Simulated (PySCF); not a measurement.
A series of related molecules.

All values: CAM-B3LYP/def2-SVPD (PySCF) at PBE0-D3(BJ)/def2-SVP geometries, gas phase, one conformer each. Core orbitals are frozen in the response; Δα² is half the sum of the squared differences of the principal polarisabilities. The calculation is non-relativistic, for arsenic too.

Question: Rank by mean static polarisability, lowest first.
A. `CC1=CC(C)=[NH]->[Cu](<-[C-]#[N+]C(C)(C)C)[O]1`
B. `CC1=CC(C)=[NH]->[Cu]([O]1)<-[As](C)(C)C`
C. `CC1=CC(C)=[NH]->[Cu]2(<-[CH2]=[CH]->2[Si](C)(C)C)[O]1`
D. `CC1=CC(C)=[NH]->[Cu]2(<-[CH2]=[CH2]->2)[O]1`
E. `CC1=CC(C)=[NH]->[Cu]2([O]1)<-[C](C)#[C]->2C`
F. `CC1=CC(C)=[NH]->[Cu]2(<-[CH]#[CH]->2)[O]1`

Answer: F (17.68 Å³), D (18.25 Å³), E (21.54 Å³), B (24.97 Å³), A (25.54 Å³), C (27.27 Å³).

Question: Rank by polarisability anisotropy Δα, lowest first.
A. `CC1=CC(C)=[NH]->[Cu]([O]1)<-[As](C)(C)C`
B. `CC1=CC(C)=[NH]->[Cu]2(<-[CH]#[CH]->2)[O]1`
C. `CC1=CC(C)=[NH]->[Cu]2(<-[CH2]=[CH2]->2)[O]1`
D. `CC1=CC(C)=[NH]->[Cu](<-[C-]#[N+]C(C)(C)C)[O]1`
E. `CC1=CC(C)=[NH]->[Cu]2([O]1)<-[C](C)#[C]->2C`
F. `CC1=CC(C)=[NH]->[Cu]2(<-[CH2]=[CH]->2[Si](C)(C)C)[O]1`

Answer: A (9.44 Å³), C (9.69 Å³), B (10.10 Å³), F (11.04 Å³), E (11.81 Å³), D (13.74 Å³).

All values together:

```json
{"SMILES": "CC1=CC(C)=[NH]->[Cu]2(<-[CH2]=[CH]->2[Si](C)(C)C)[O]1", "change": "parent", "formula": "C10H20CuNOSi", "μ (D)": "2.08", "HOMO (eV)": "-7.04", "LUMO (eV)": "0.53", "α (Å³)": "27.27", "Δα (Å³)": "11.04", "electrons": "138", "α per electron (Å³)": "0.198"}
{"SMILES": "CC1=CC(C)=[NH]->[Cu]2(<-[CH2]=[CH2]->2)[O]1", "change": "donor: vtms to C2H4", "formula": "C7H12CuNO", "μ (D)": "1.97", "HOMO (eV)": "-6.98", "LUMO (eV)": "0.64", "α (Å³)": "18.25", "Δα (Å³)": "9.69", "electrons": "98", "α per electron (Å³)": "0.186"}
{"SMILES": "CC1=CC(C)=[NH]->[Cu]2([O]1)<-[C](C)#[C]->2C", "change": "donor: vtms to C2Me2", "formula": "C9H14CuNO", "μ (D)": "2.06", "HOMO (eV)": "-6.80", "LUMO (eV)": "0.79", "α (Å³)": "21.54", "Δα (Å³)": "11.81", "electrons": "112", "α per electron (Å³)": "0.192"}
{"SMILES": "CC1=CC(C)=[NH]->[Cu](<-[C-]#[N+]C(C)(C)C)[O]1", "change": "donor: vtms to CNtBu", "formula": "C10H17CuN2O", "μ (D)": "5.59", "HOMO (eV)": "-6.58", "LUMO (eV)": "0.67", "α (Å³)": "25.54", "Δα (Å³)": "13.74", "electrons": "128", "α per electron (Å³)": "0.200"}
{"SMILES": "CC1=CC(C)=[NH]->[Cu]([O]1)<-[As](C)(C)C", "change": "donor: vtms to AsMe3", "formula": "C8H17AsCuNO", "μ (D)": "2.57", "HOMO (eV)": "-6.69", "LUMO (eV)": "0.70", "α (Å³)": "24.97", "Δα (Å³)": "9.44", "electrons": "142", "α per electron (Å³)": "0.176"}
{"SMILES": "CC1=CC(C)=[NH]->[Cu]2(<-[CH]#[CH]->2)[O]1", "change": "donor: vtms to C2H2", "formula": "C7H10CuNO", "μ (D)": "2.07", "HOMO (eV)": "-7.04", "LUMO (eV)": "0.52", "α (Å³)": "17.68", "Δα (Å³)": "10.10", "electrons": "96", "α per electron (Å³)": "0.184"}
```

Conformers: `CC1=CC(C)=[NH]->[Cu]2(<-[CH2]=[CH]->2[Si](C)(C)C)[O]1` (singlet state); `CC1=CC(C)=[NH]->[Cu]2(<-[CH2]=[CH2]->2)[O]1` (singlet state); `CC1=CC(C)=[NH]->[Cu]2([O]1)<-[C](C)#[C]->2C` (singlet state); `CC1=CC(C)=[NH]->[Cu](<-[C-]#[N+]C(C)(C)C)[O]1` (singlet state); `CC1=CC(C)=[NH]->[Cu]([O]1)<-[As](C)(C)C` (singlet state); `CC1=CC(C)=[NH]->[Cu]2(<-[CH]#[CH]->2)[O]1` (singlet state).

Give the shifts from the parent, `CC1=CC(C)=[NH]->[Cu]2(<-[CH2]=[CH]->2[Si](C)(C)C)[O]1`.

```csv
SMILES,change in μ (D),change in HOMO (eV),change in LUMO (eV),change in mean α (Å³)
CC1=CC(C)=[NH]->[Cu]2(<-[CH2]=[CH2]->2)[O]1,-0.11,+0.06,+0.11,-9.02
CC1=CC(C)=[NH]->[Cu]2([O]1)<-[C](C)#[C]->2C,-0.02,+0.24,+0.26,-5.73
CC1=CC(C)=[NH]->[Cu](<-[C-]#[N+]C(C)(C)C)[O]1,+3.51,+0.46,+0.14,-1.73
CC1=CC(C)=[NH]->[Cu]([O]1)<-[As](C)(C)C,+0.49,+0.35,+0.17,-2.30
CC1=CC(C)=[NH]->[Cu]2(<-[CH]#[CH]->2)[O]1,-0.01,0.00,-0.01,-9.59
```

How closely does the mean polarisability follow the number of electrons in this set?

The correlation coefficient is 0.95; α per electron runs from 0.176 to 0.200 Å³.

Time and hardware: 6 timed runs behind this (TDDFT CAM-B3LYP/def2-SVPD; inputs of 20 to 34 atoms) took 76 s to 13 min of wall time each (median 3.7 min), on 2 threads of various AMD EPYC and Intel Xeon processors. The hosts were shared, so the times are rough.
